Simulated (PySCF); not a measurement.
## Levels of Mt⁹⁸⁺ from EOM-EA-GCCSD

Reference: closed-shell Mt⁹⁹⁺, [Ne]; one electron is added. Calculated with PySCF 2.14, two-component X2C-1e with screened spin-orbit coupling, an uncontracted even-tempered set (16 s from 28 bohr⁻², ratio 2.6; 14 p from 36 bohr⁻², ratio 2.6; 6 d from 37 bohr⁻², ratio 2.8; 3 f from 740 bohr⁻², ratio 2.8); frozen 1s2; the 42 highest virtual spinors dropped; of the others 52 kept and the rest restored at second order. No Breit or QED terms. Binding energies in eV.

| level | Koopmans | second order | EOM-CCSD |
| --- | --- | --- | --- |
| 3s1/2 | 18926.8 | 18928.1 | 18928.1 |
| 3p1/2 | 18622.9 | 18624.3 | 18624.3 |
| 3p3/2 | 15976.5 | 15977.5 | 15977.5 |
| 3d3/2 | 15664.5 | 15665.5 | 15665.5 |
| 3d5/2 | 15166.7 | 15167.4 | 15167.4 |

Electric-dipole lines between these computed levels:

```json
{"lower": "3s1/2", "upper": "3p1/2", "ΔE (eV)": "303.74", "vacuum wavelength (nm)": "4.082"}
{"lower": "3s1/2", "upper": "3p3/2", "ΔE (eV)": "2950.6", "vacuum wavelength (nm)": "0.4202"}
{"lower": "3p1/2", "upper": "3d3/2", "ΔE (eV)": "2958.9", "vacuum wavelength (nm)": "0.4190"}
{"lower": "3p3/2", "upper": "3d3/2", "ΔE (eV)": "312.07", "vacuum wavelength (nm)": "3.973"}
{"lower": "3p3/2", "upper": "3d5/2", "ΔE (eV)": "810.09", "vacuum wavelength (nm)": "1.530"}
```

For comparison, the ionisation energy of Mt⁹⁸⁺ is 18900 ± 500 eV (theoretical estimate listed by NIST; NIST Atomic Spectra Database, ionization energies).

Only part of the computed levels is shown.
